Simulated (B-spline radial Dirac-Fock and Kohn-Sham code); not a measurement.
Cm⁴⁺: M4-N45N45 lines in intermediate coupling

System: Cm⁴⁺, 1s2 2s2 2p6 3s2 3p6 3d10 4s2 4p6 4d10 4f14 5s2 5p6 5d10 5f6 6s2 6p6, inside a Watson sphere of charge -4 and radius 1.8 Å (a model of the Madelung potential; inside it an electron's potential energy is raised by 32.0 eV).

The run's input, task.json:

```json
{"items": [{
  "Z": 96,
  "q": 4,
  "cfg": [[1, 0, 2], [2, 0, 2], [2, 1, 6], [3, 0, 2], [3, 1, 6], [3, 2, 10], [4, 0, 2], [4, 1, 6], [4, 2, 10], [4, 3, 14], [5, 0, 2], [5, 1, 6], [5, 2, 10], [5, 3, 6], [6, 0, 2], [6, 1, 6]],
  "A": 247,
  "rrms": 5.8153,
  "watson": [-4, 1.8],
  "do": ["binding", "quiet", "double"]
}]}
```

Run with: `python xray_run.py task.json out`

Method: multi-electron Dirac-Fock with separately optimised hole states, Breit and Lamb-shift corrections added in first order. Computed with a B-spline atomic structure program. The two-hole levels come from diagonalising the Coulomb interaction among the jj configurations; intensities are independent-particle Coulomb rates. Kinetic energies are from the vacuum level. No correlation. Open outer shells are spectators and are not coupled to the holes.

| kinetic energy (eV) | J | leading jj holes (weight) | leading LS term (weight) | intensity (%) |
| --- | --- | --- | --- | --- |
| 2305.0 | 0 | N4N4 (0.99) | ³P0 (0.52) | 8.4 |
| 2317.7 | 2 | N4N4 (1.00) | ³F2 (0.62) | 25.7 |
| 2366.1 | 4 | N4N5 (1.00) | ¹G4 (0.85) | 28.8 |
| 2366.9 | 1 | N4N5 (1.00) | ³P1 (1.00) | 8.9 |
| 2369.1 | 2 | N4N5 (1.00) | ³P2 (0.51) | 13.2 |
| 2374.1 | 3 | N4N5 (1.00) | ³F3 (1.00) | 14.3 |
| 2411.5 | 0 | N5N5 (0.99) | ¹S0 (0.52) | 0.0 |
| 2422.0 | 2 | N5N5 (1.00) | ¹D2 (0.49) | 0.4 |
| 2426.4 | 4 | N5N5 (1.00) | ³F4 (0.85) | 0.1 |

The strongest line, by its leading LS label ¹G4, lies at 2366.1 eV. The mean weight of the leading component is 1.00 in jj and 0.71 in LS coupling, so jj labels describe these levels better.
